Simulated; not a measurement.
`N#C[S][GeH3]` and `N#CS[SiH3]` differ in one atom or group.

PBE0-D4/def2-TZVP geometries, multiplicity 1.

Scalar relativity is left out up to krypton.

```tsv
property	`N#C[S][GeH3]`
HOMO–LUMO gap (PBE/def2-TZVPP) / eV	4.64
LUMO energy (PBE0/def2-TZVPP) / eV	-1.13
size of the dipole moment (PBE/def2-TZVPP) / D	4.26
HOMO–LUMO gap (B3LYP/def2-TZVPP) / eV	6.26
zero-point energy (PBE0-D4/def2-TZVP) / kJ/mol	88.0
size of the dipole moment (ωB97M-V/def2-TZVPP) / D	4.37
```

**Question.** What does the change do to each property? (An estimate is asked.)

**Answer.** Computed: 
```json
{"property": "HOMO–LUMO gap (PBE/def2-TZVPP) / eV", "`N#CS[SiH3]`": "5.07", "shift": "0.43"}
{"property": "LUMO energy (PBE0/def2-TZVPP) / eV", "`N#CS[SiH3]`": "-0.89", "shift": "0.24"}
{"property": "size of the dipole moment (PBE/def2-TZVPP) / D", "`N#CS[SiH3]`": "3.88", "shift": "-0.38"}
{"property": "HOMO–LUMO gap (B3LYP/def2-TZVPP) / eV", "`N#CS[SiH3]`": "6.73", "shift": "0.47"}
{"property": "zero-point energy (PBE0-D4/def2-TZVP) / kJ/mol", "`N#CS[SiH3]`": "92.1", "shift": "4.1"}
{"property": "size of the dipole moment (ωB97M-V/def2-TZVPP) / D", "`N#CS[SiH3]`": "3.97", "shift": "-0.40"}
```

With PBE0 the HOMO falls by 0.19 eV and the LUMO rises by 0.24 eV, so the gap widens by about 0.43 eV. PBE moves the HOMO by -0.18 eV and ωB97M-V by -0.18 eV. Dipoles are sizes alone; their direction can turn.

B3LYP here is the variant with VWN-RPA as its local correlation; programs differ in this.

Positive LUMOs are unbound, so they and the gaps depend on the basis.

Wall times of runs on species here (7 atoms): PBE0-D4/def2-TZVPP single point (2 runs), 2.1 to 3 s each; B97M-V/def2-TZVPP single point (2 runs), 4.2 to 7 s each; wB97M-V/def2-TZVPP single point (2 runs), 6.5 to 10 s each; PBE0-D4/def2-TZVP relaxation (2 runs), 17 to 19 s each; PBE0-D4/def2-TZVP vibrational analysis (2 runs), 95 to 98 s each. They ran on 2 threads of AMD EPYC 7B13 or Intel Xeon Platinum 8488C. The hosts were shared, so the times are rough. The program was a development build.
